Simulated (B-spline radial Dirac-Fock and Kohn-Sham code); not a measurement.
**Og 7s: cross section and angular parameters**

System: atomic oganesson, [Rn] 5f14 6d10 7s2 7p6 (predicted ground configuration); threshold 30.85 eV (orbital energy of the model). Method: Dirac-Hartree-Slater photoionisation with a Latter tail; cross sections with all multipoles, angular parameters from the dipole term and its interference with E2. Computed with a radial atomic solver.

The run's input, task.json:

```json
{"items": [{
  "Z": 118,
  "q": 0,
  "cfg": [[1, 0, 2], [2, 0, 2], [2, 1, 6], [3, 0, 2], [3, 1, 6], [3, 2, 10], [4, 0, 2], [4, 1, 6], [4, 2, 10], [4, 3, 14], [5, 0, 2], [5, 1, 6], [5, 2, 10], [5, 3, 14], [6, 0, 2], [6, 1, 6], [6, 2, 10], [7, 0, 2], [7, 1, 6]],
  "A": 295,
  "rrms": 6.1352,
  "do": "xps",
  "hv": [59.7, 60, 82.7, 95.4, 97.3, 110.0, 159.0, 168.0, 174.0, 243.0, 262.0, 300, 409.0, 469.0, 531.0, 678.0, 800, 872.0, 1000, 1253.6, 1486.9, 2050.0, 2400.0, 3000.0, 3860.0, 4240.0, 4380.0, 4700.0, 8047.8, 15000]
}]}
```

Command: `python xray2_run.py task.json out`

For linearly polarised light dσ/dΩ = σ/(4π) [1 + β P₂(cos θ) + (δ + γ cos²θ) sin θ cos φ], with θ from the polarisation vector and φ the angle between the beam and the projection of the electron momentum on the plane normal to the polarisation.

```
hν (eV)  σ (kb)       β       γ
   59.7     696   0.425   0.165
     60     687   0.421   0.165
   82.7     308   0.146   0.145
   95.4     219   0.036   0.127
   97.3     209   0.022   0.124
    110     159  -0.057   0.106
    159    70.6  -0.276   0.048
    168    62.7  -0.307   0.038
    174    58.1  -0.325   0.031
    243    28.7  -0.455  -0.020
    262    24.6  -0.476  -0.029
    300    18.7  -0.503  -0.041
    409    10.1  -0.521  -0.043
    469    7.73  -0.509  -0.029
    531    6.09  -0.489  -0.008
    678    3.86  -0.424   0.056
    800    2.85  -0.361   0.121
    872    2.43  -0.323   0.161
   1000       ?       ?       ?
 1253.6    1.27  -0.134   0.374
 1486.9   0.946  -0.035   0.490
   2050   0.546   0.165   0.718
   2400   0.418   0.266   0.832
   3000   0.287   0.406   0.981
   3860   0.187   0.552   1.105
   4240   0.160   0.603   1.135
   4380   0.151   0.621   1.144
   4700   0.134   0.659   1.159
 8047.8  0.0546   0.932   1.117
  15000  0.0184   1.171   0.644
```

Question: Give the values at 1000 eV.

Answer: σ = 1.90 kb, β = -0.256, γ = 0.234.
